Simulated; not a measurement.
`CC[SiH](C)F` + `O[Si]1(Cl)CO1` → `CO[Si]1(Cl)CO1` + `CC[SiH2]F`  (substitution at a C–Si bond)

Calculated with an electronic-structure code (gas phase, PBE0-D4/def2-TZVP geometries, no zero-point term in ΔE). CBS: MP2 limit from def2 TZ/QZ plus the TZ coupled-cluster correction, frozen cores. This one scheme is used for every species. DFT in def2-TZVPP. Each species was taken in one conformer, which may not be the lowest.

(1) Is it downhill or uphill in electronic energy at CCSD(T)/CBS, and by how much? (An estimate is asked.)

(2) What do these levels give: PBE0-D4, ωB97X-V, SCS-MP2/def2-TZVPP, SCS-MP2/def2-QZVPP, MP2/CBS(def2), CCSD/CBS(def2)? (Estimate.)

Largest T1 diagnostic among the species: 0.012.

## Answers

(1) Computed: Uphill: ΔE = +107.1 kJ/mol.

(2) The calculation gave: PBE0-D4 106.3, ωB97X-V 100.7, SCS-MP2/def2-TZVPP 102.1, SCS-MP2/def2-QZVPP 103.5, MP2/CBS(def2) 113.0, CCSD/CBS(def2) 106.1 kJ/mol.

In def2-TZVPP, CCSD(T) changes the Hartree–Fock value by +14.9 kJ/mol (the triples alone add +0.9 kJ/mol) and MP2 changes it by +20.8 kJ/mol.

Wall-clock times of runs on species here: PBE0-D4/def2-TZVP vibrational analysis (3 runs), 81 s to 2.3 min each. They ran on 2 to 4 threads of various AMD EPYC and Arm Neoverse processors, plus one NVIDIA H100 GPU for one of the runs. Shared hosts and GPUs; development build.
